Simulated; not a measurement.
C₃H₉BO₃, triplet, geometry from GFN2-xTB (a higher spin typed on purpose: for a closed-shell molecule this is an excited state). Base run: B3LYP/6-31G.

Input for the program:
Input:
```yaml
crystal:
  periodic: [false, false, false]
  atoms:
    - {symbol: B, position_ang: [-0.50037593, 0.35513547, 0.52856543]}
    - {symbol: O, position_ang: [0.88825787, 0.87656239, 0.24811179]}
    - {symbol: C, position_ang: [1.08572997, 2.22826773, 0.07685660]}
    - {symbol: H, position_ang: [0.86040822, 2.79175450, 0.99271732]}
    - {symbol: H, position_ang: [2.12597834, 2.38737002, -0.22267060]}
    - {symbol: H, position_ang: [0.43259254, 2.61507008, -0.71802856]}
    - {symbol: O, position_ang: [-0.43931359, -0.97239146, 1.10454057]}
    - {symbol: C, position_ang: [0.71266937, -1.72533019, 0.93342794]}
    - {symbol: H, position_ang: [1.58828818, -1.15805606, 1.27703718]}
    - {symbol: H, position_ang: [0.60419229, -2.65897979, 1.48994227]}
    - {symbol: H, position_ang: [0.89283781, -1.95286996, -0.13068918]}
    - {symbol: O, position_ang: [-0.99676070, 0.32710654, -0.91042295]}
    - {symbol: C, position_ang: [-1.14672262, -0.85682507, -1.59046218]}
    - {symbol: H, position_ang: [-0.16750167, -1.31479700, -1.82019329]}
    - {symbol: H, position_ang: [-1.73558629, -1.58554706, -1.01973395]}
    - {symbol: H, position_ang: [-1.62685866, -0.62651693, -2.54797756]}
basis:
  gaussian:
    orbitals: 6-31G
hamiltonian:
  xc: b3lyp
magnetization: {spin_polarized: true, initial_magnetization: 2}
```

Each row names what was changed in the base input (with any setting that the change needs).

```json
[
 {"change": "base", "ΔE vs base (kcal/mol)": "0.000", "<S^2>": "2.005"},
 {"change": "charge = 1; multiplicity = 4", "ΔE vs base (kcal/mol)": "[?]", "<S^2>": "[?]"},
 {"change": "charge = 0; multiplicity = 1", "ΔE vs base (kcal/mol)": "-53.91", "<S^2>": "0.000"},
 {"change": "charge = 0; multiplicity = 7; reference = restricted open-shell", "ΔE vs base (kcal/mol)": "[?]", "<S^2>": "12.000"},
 {"change": "charge = 0; multiplicity = 5; reference = restricted open-shell", "ΔE vs base (kcal/mol)": "192.4", "<S^2>": "6.000"},
 {"change": "reference = restricted open-shell", "ΔE vs base (kcal/mol)": "[?]", "<S^2>": "2.000"},
 {"change": "charge = 1; multiplicity = 2", "ΔE vs base (kcal/mol)": "150.0", "<S^2>": "0.761"},
 {"change": "charge = 2; multiplicity = 3", "ΔE vs base (kcal/mol)": "499.0", "<S^2>": "2.050"},
 {"change": "charge = 1; multiplicity = 2; reference = restricted open-shell", "ΔE vs base (kcal/mol)": "151.1", "<S^2>": "0.750"},
 {"change": "charge = 2; multiplicity = 3; reference = restricted open-shell", "ΔE vs base (kcal/mol)": "[?]", "<S^2>": "2.000"},
 {"change": "charge = 0; multiplicity = 5", "ΔE vs base (kcal/mol)": "190.4", "<S^2>": "6.008"},
 {"change": "charge = 0; multiplicity = 7", "ΔE vs base (kcal/mol)": "401.8", "<S^2>": "12.009"},
 {"change": "charge = -1; multiplicity = 2", "ΔE vs base (kcal/mol)": "-64.4", "<S^2>": "0.751"}
]
```

What belongs in the gaps?


- charge = 1; multiplicity = 4, ΔE vs base (kcal/mol): 212.8
- charge = 1; multiplicity = 4, <S^2>: 3.759
- charge = 0; multiplicity = 7; reference = restricted open-shell, ΔE vs base (kcal/mol): 404.3
- reference = restricted open-shell, ΔE vs base (kcal/mol): 1.14
- charge = 2; multiplicity = 3; reference = restricted open-shell, ΔE vs base (kcal/mol): 502.4

All states are at the same geometry, so the differences are vertical. Another spin state of an ion may lie lower. Anions depend strongly on diffuse functions, and one that lies above the neutral species isn't bound at this level. A row whose <S^2> is well above S(S+1) is a mixture of spin states.
